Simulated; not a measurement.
**MP2, SCS-MP2 and SOS-MP2 from spin components**

System: C3H10N, charge +1, singlet, at a GFN2-xTB geometry. Level: MP2/pcseg-1. Sums are taken with unrounded values, so a last digit can differ.

The input:
Input:
```yaml
crystal:
  periodic: [false, false, false]
  atoms:
    - {symbol: C, position_ang: [1.21296475, -0.43505659, 1.05745699]}
    - {symbol: C, position_ang: [0.49340484, 0.73006851, 0.40560672]}
    - {symbol: N, position_ang: [-0.22912828, 0.30572748, -0.83364535]}
    - {symbol: C, position_ang: [-1.42679703, -0.52369353, -0.58580884]}
    - {symbol: H, position_ang: [1.90138003, -0.91149101, 0.36319589]}
    - {symbol: H, position_ang: [1.79585188, -0.06458150, 1.89576360]}
    - {symbol: H, position_ang: [0.52350240, -1.17871165, 1.44533444]}
    - {symbol: H, position_ang: [1.21504360, 1.49985744, 0.12601840]}
    - {symbol: H, position_ang: [-0.23433377, 1.16776361, 1.09065133]}
    - {symbol: H, position_ang: [0.42852521, -0.22443572, -1.42056931]}
    - {symbol: H, position_ang: [-0.51217892, 1.14132391, -1.35893829]}
    - {symbol: H, position_ang: [-2.12795182, 0.01940297, 0.04481675]}
    - {symbol: H, position_ang: [-1.91645003, -0.76834228, -1.52611082]}
    - {symbol: H, position_ang: [-1.14692605, -1.44878838, -0.08817373]}
basis:
  gaussian:
    orbitals: pcseg-1.json
total_charge: 1
magnetization: {spin_polarized: false}
correlation: {method: mp2}
```
The basis file holds pcseg-1 in the JSON format of the Basis Set Exchange.

It gave an SCF energy of -173.607253 Eh, a same-spin correlation energy of -0.134694 Eh and an opposite-spin one of -0.474449 Eh.

### Question
Work out the MP2, SCS-MP2 (6/5 and 1/3) and SOS-MP2 (1.3 and 0) correlation and total energies.

### Answer
MP2: -0.474449 + (-0.134694) = -0.609143 Eh, total -174.216396 Eh, as the program printed. SCS-MP2: 1.2 × (-0.474449) + (-0.134694)/3 = -0.614236 Eh, total -174.221490 Eh. SOS-MP2: 1.3 × (-0.474449) = -0.616783 Eh, total -174.224037 Eh. Opposite spins carry 78 % of the MP2 correlation; same-spin pairs are already kept apart by exchange.
